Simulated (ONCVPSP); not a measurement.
## Pseudopotentials across the periodic table

Generated with ld1.x 7.5 (TM, RRKJ, ultrasoft, PAW), atompaw 4.2 or ONCVPSP 4.0.1. The cutoff is in Ry: for ld1.x and atompaw files where the sum of valence levels is converged to 10 mRy in a Bessel basis, for ONCV files where the hardest occupied wave has 1 mHa per electron of residual kinetic energy. The error is the largest all-electron minus pseudo excitation energy over each file’s own test configurations (ionisations up to +4, promotions, holes and added fractions of an electron), all of which were solved. The labels leave out finer settings (local radius, basis sizes, second energies), which also bear on the numbers. Spin-polarised tests are not counted. The rows are a selection from randomly drawn settings: files with unsolved tests, undetermined cutoffs or missed reference levels are left out.

A true bound ghost makes a file unfit for plane-wave use even where its test errors are small: the radial tests pick states by their node count and pass the ghost by.

```tsv
element	potential	cutoff (Ry)	largest error (meV)	bound ghosts
N	ONCV, PBE, scalar-relativistic, rc 1.05/2.05/2.25 (spd), local s, core correction no, reference 2s2 2p2.5, qcut 6.3/5.5/4.6, projectors 0/2/2	83	+2297	none
Co	ONCV, LDA (Perdew-Zunger), non-relativistic, rc 1.40/1.30/1.55 (spd), local smoothed, core correction yes, reference 3s2 3p6 3d8 4s1, qcut 6.9/8.5/10.2, projectors 2/2/3	88	+19	none
Rb	ONCV, LDA (Perdew-Wang 92), scalar-relativistic, rc 2.45/2.60/2.00 (spd), local smoothed, core correction yes, reference 4s2 4p6 5s0.5, qcut 4.2/6.1/3.8, projectors 2/2/2	14	-0.5	none
Sn	ONCV, LDA (Perdew-Wang 92), non-relativistic, rc 2.00/2.50 (sp), local smoothed, core correction yes, reference 5s1 5p3, qcut 3.3/3.1, projectors 2/1	11	-164	none
Os	ONCV, BLYP, scalar-relativistic, rc 1.50/1.65/1.75/0.65 (spdf), local smoothed, core correction yes, reference 4f14 5s2 5p6 5d6 6s1.5 6p0.5, qcut 8.7/6.8/5.4/28.5, projectors 2/2/2/2	644	-134	s, p
Au	ONCV, PBEsol, scalar-relativistic, rc 1.25/1.60/1.50 (spd), local smoothed, core correction yes, reference 5s2 5p6 5d10 6s1, qcut 8.4/9.2/5, projectors 2/2/2	161	-14	none
Pa	ONCV, PBEsol, scalar-relativistic, rc 2.50/2.20/4.00/1.95 (spdf), local smoothed, core correction yes, reference 5f2 6s2 6p6 6d1 7s1.5, qcut 4.5/3.4/3.3/8.6, projectors 3/1/2/2	59	-15	none
Am	ONCV, PBE, scalar-relativistic, rc 2.60/2.85/4.06/1.20 (spdf), local smoothed, core correction no, reference 5f6 6s2 6p6 6d1 7s2, qcut 4.5/3.7/4.9/8.8, projectors 2/1/1/2	344	-11	s, p, d
```

Question: Fill in the row for Ag: ONCV, PBE, scalar-relativistic, rc 1.50/1.35/1.65 (spd), local smoothed, core correction yes, reference 4s2 4p6 4d10 5s1, qcut 10.7/10.7/7.6, projectors 2/2/3.

Answer: cutoff 73 Ry, largest error +6.3 meV, bound ghosts: none.

Time and hardware: 9 timed runs behind this took 2 to 6.9 s of wall time each (median 4.9 s), on one thread (processor not recorded).
